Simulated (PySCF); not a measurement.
The same groups moved round the core (azulene fluoro+boryl). All species are isolated molecules in the gas phase. One relaxed conformer stands for each flexible species; it need not be the lowest. Strings in code marks are SMILES.

The four lowest singlet excitations (Tamm–Dancoff). These are PBE-D3(BJ)/def2-TZVP // B3LYP-D3(BJ)/def2-SVP in PySCF 2.14.0 values and carry that method's errors. Excitations are Tamm–Dancoff values on a coarser integration grid. The basis has no diffuse functions, so Rydberg states are missing or too high.

```json
[
 {"state": "S1", "energy (eV)": "2.57", "wavelength (nm)": "482", "oscillator strength": "0.015"},
 {"state": "S2", "energy (eV)": "3.28", "wavelength (nm)": "378", "oscillator strength": "0.115"},
 {"state": "S3", "energy (eV)": "3.71", "wavelength (nm)": "334", "oscillator strength": "0.059"},
 {"state": "S4", "energy (eV)": "4.39", "wavelength (nm)": "283", "oscillator strength": "0.196"}
]
```

Q: Name which member gives these states.
A) `Bc1cc2ccc(F)ccc-2c1`
B) `Bc1cc2cccc(F)cc-2c1`
C) `Bc1cc(F)c2cccccc1-2`
D) `Bc1ccc(F)c2cccc-2c1`

A: D, `Bc1ccc(F)c2cccc-2c1`
